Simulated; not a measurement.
A structure relaxed at r2SCAN-D4/def2-SVP, charge 0, singlet:

```xyz
8

Al   -0.5678   -1.1856   -1.0537
Cl    0.4407   -2.4991    0.2367
Cl   -1.5711   -1.9438   -2.7234
S    -0.6007    0.9389   -0.6872
C     0.4241    1.1308    0.8304
H     0.7140    0.1629    1.2603
H    -0.1654    1.6947    1.5657
H     1.3262    1.7012    0.5713
```

(1) Give its formula, name or SMILES.

(2) Summarise the bond lengths by kind (pairs closer than 1.2 times the sum of covalent radii, bridged metal pairs left out).

## Answers

(1) AlCl2(SMe) (CH₃AlCl₂S).

(2) 2 × Al–Cl 2.09 to 2.10 Å; 1 × C–S 1.84 Å; 1 × Al–S 2.16 Å; 3 × C–H 1.10 Å.

Run time: a run of the r2SCAN-D4/def2-SVP relaxation behind this (8 atoms in its input) took 11 s of wall time on 4 threads of Arm Neoverse V2. The host was shared, and the program was a development build.
